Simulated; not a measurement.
The numbers below are computed, except where a source is named.
Cd II, 47 electrons, occupied as [Kr] 4d10 5s1 (the NIST ground configuration).

Code: a radial shooting solver on a logarithmic mesh with Libxc functionals. Model: scalar-relativistic Kohn-Sham, RPBE, spin-polarised, spherical densities, finite nucleus; open shells are filled with parallel spins first (spin-orbit coupling, left out, can overturn this in heavy ions); Fermi nuclear charge, rms radius 4.6087 fm.

Energy parts (hartree):
part                        energy
total                  -5594.51726
kinetic                 5821.30815
electron-nucleus      -13511.23279
Hartree                 2249.83737
exchange-correlation    -154.42998

Orbitals (lengths in bohr, moments of r in powers of bohr; r(max) is where P^2 peaks; r(90%) holds 90 % of the orbital's charge):
1s up: occ. 1; eigenvalue (hartree) -975.1287; <r^4> 4.064e-06; r(max) 0.01968; r(90%) 0.0546
1s down: occ. 1; eigenvalue (hartree) -975.1277; <r^4> 4.064e-06; r(max) 0.01968; r(90%) 0.0546
2s up: occ. 1; eigenvalue (hartree) -145.0423; <r^4> 0.0007172; r(max) 0.1112; r(90%) 0.203
2s down: occ. 1; eigenvalue (hartree) -145.0422; <r^4> 0.0007172; r(max) 0.1112; r(90%) 0.203
2p up: occ. 3; eigenvalue (hartree) -130.1644; <r^4> 0.0005148; r(max) 0.08899; r(90%) 0.187
2p down: occ. 3; eigenvalue (hartree) -130.1642; <r^4> 0.0005148; r(max) 0.08899; r(90%) 0.187
3s up: occ. 1; eigenvalue (hartree) -27.29553; <r^4> 0.03296; r(max) 0.3238; r(90%) 0.527
3s down: occ. 1; eigenvalue (hartree) -27.29480; <r^4> 0.03295; r(max) 0.3238; r(90%) 0.527
3p up: occ. 3; eigenvalue (hartree) -22.41511; <r^4> 0.03514; r(max) 0.3171; r(90%) 0.537
3p down: occ. 3; eigenvalue (hartree) -22.41438; <r^4> 0.03514; r(max) 0.3171; r(90%) 0.537
3d up: occ. 5; eigenvalue (hartree) -14.78300; <r^4> 0.03310; r(max) 0.2659; r(90%) 0.529
3d down: occ. 5; eigenvalue (hartree) -14.78249; <r^4> 0.03310; r(max) 0.2659; r(90%) 0.529
4s up: occ. 1; eigenvalue (hartree) -4.21442; <r^4> 1.157; r(max) 0.7957; r(90%) 1.28
4s down: occ. 1; eigenvalue (hartree) -4.21368; <r^4> 1.153; r(max) 0.7958; r(90%) 1.28
4p up: occ. 3; eigenvalue (hartree) -2.78418; <r^4> 1.771; r(max) 0.8460; r(90%) 1.42
4p down: occ. 3; eigenvalue (hartree) -2.78259; <r^4> 1.753; r(max) 0.8460; r(90%) 1.42
4d up: occ. 5; eigenvalue (hartree) -0.75494; <r^4> 7.887; r(max) 0.9821; r(90%) 2.04
4d down: occ. 5; eigenvalue (hartree) -0.74558; <r^4> 7.493; r(max) 0.9802; r(90%) 2.01
5s up: occ. 1; eigenvalue (hartree) -0.49019; <r^4> 102.1; r(max) 2.239; r(90%) 3.94
5s down: occ. 0; eigenvalue (hartree) -0.45842; <r^4> 103.6; r(max) 2.245; r(90%) 3.95
5p up: occ. 0; eigenvalue (hartree) -0.28132; <r^4> 312.1; r(max) 2.828; r(90%) 5.24
5p down: occ. 0; eigenvalue (hartree) -0.25217; <r^4> 305.7; r(max) 2.919; r(90%) 5.17

The highest occupied level is 5s up at -13.339 eV. Spin moment in Bohr magnetons: 1. The spin density at the nucleus is 27.07 e/bohr^3 (1s 0.12, 2s 0.08, 3s -0.02, 4s -0.02, 5s 26.92). Summed over all electrons, <r^2> = 38.30 bohr^2, which gives a Langevin (diamagnetic) susceptibility term of -30.3 x 10^-6 cm^3/mol. The electron density at the nucleus is 1.638e+05 e/bohr^3 (large components only).

Time and hardware: the calculation behind this took 0.21 s of wall time on one thread (processor not recorded).
